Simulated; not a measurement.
Two isomers of C3H9AlS: A = `CSC[CH2][AlH2]`, B = `C[CH](C)[AlH][SH]`.

Program: an electronic-structure code. Geometries: PBE0-D4/def2-TZVP. ΔE: electronic, gas phase. CCSD(T)/CBS is the MP2 limit (def2-TZVPP, def2-QZVPP) plus CCSD(T) − MP2 in def2-TZVPP, frozen cores. Functionals use def2-TZVPP. B3LYP here is the variant with VWN-RPA as its local correlation; programs differ in this. Each species was taken in one conformer, which may not be the lowest. Close contacts that the SMILES don't draw, and that count in the energies: Al···S 2.49 Å in `CSC[CH2][AlH2]`.

(1) Which is lower in electronic energy at CCSD(T)/CBS, and by how much? (Best estimate.)

(2) Give E(B) − E(A) in kcal/mol with CCSD/def2-TZVPP, PBE0-D4, B2PLYP, HF/def2-TZVPP, ωB97M-V, PBE-D4, B3LYP-D4. (Estimate.)

Largest T1 diagnostic: 0.010.

## Answers

(1) Computed: B, by 29.8 kcal/mol.

(2) The program gave: CCSD/def2-TZVPP -31.3, PBE0-D4 -28.1, B2PLYP -30.8, HF/def2-TZVPP -33.2, ωB97M-V -29.0, PBE-D4 -27.3, B3LYP-D4 -29.7. None reverses the order clearly.

In def2-TZVPP, CCSD(T) changes the Hartree–Fock value by +2.8 kcal/mol (the triples alone add +0.9 kcal/mol) and MP2 changes it by +3.0 kcal/mol. The D4 term adds +1.4 kcal/mol with B3LYP and +0.7 kcal/mol with PBE0; it sums over pairs of atoms, weighted by their polarisabilities, and B3LYP, whose exchange is more repulsive, gets the larger term.

Wall times of runs on species here (14 atoms): PBE-D4/def2-TZVPP single point (2 runs), 3.6 to 4 s each; B97M-V/def2-TZVPP single point, 15 s; PBE0-D4/def2-TZVP relaxation (2 runs), 32 to 37 s each; CCSD(T)/def2-TZVPP single point (2 runs), 15 min each. They ran on 4 threads of Arm Neoverse V1 or Arm Neoverse V2. The hosts were shared with other jobs. The program was a development build.
